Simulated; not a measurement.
Zr₂C₂. The state is a singlet with charge 0. Geometry PBE0-D4/def2-TZVP, basis def2-TZVP.

```xyz
4

Zr   -0.254    1.393    0.034
Zr    0.254   -1.393   -0.034
C     0.555    0.131   -1.238
C    -0.555   -0.131    1.239
```

```csv
run,HOMO (eV),LUMO (eV)
A,-5.86,-0.05
B,-4.31,-2.11
C,-3.61,-2.58
D,-6.14,-0.79
E,-3.58,-2.98
```

In the def2 sets Zr takes a core potential; there is no spin–orbit coupling. Another isomer (singlet) lies 0.05 eV lower at PBE0-D4/def2-TZVP; other spin states weren't run for this one.

The runs used HF, PBE, PBE0, r2SCAN, ωB97M-V. Estimate which is which.

A HF (100 % exact exchange); B PBE0 (25 % exact exchange); C r2SCAN (0 % exact exchange); D ωB97M-V (range-separated); E PBE (0 % exact exchange). Exact exchange lowers occupied and raises empty levels; among semilocal functionals meta-GGAs tend to open the gap a little, and such runs are hard to tell apart. The gap grows from 0.61 eV (PBE) to 5.81 eV (HF).

Run times: 5 timed runs behind this (inputs of 4 atoms) needed 0.65 to 8 s of wall time each (median 1.6 s), on 4 threads of Arm Neoverse V1. The hosts were shared, so the times are rough. The program was a development build.
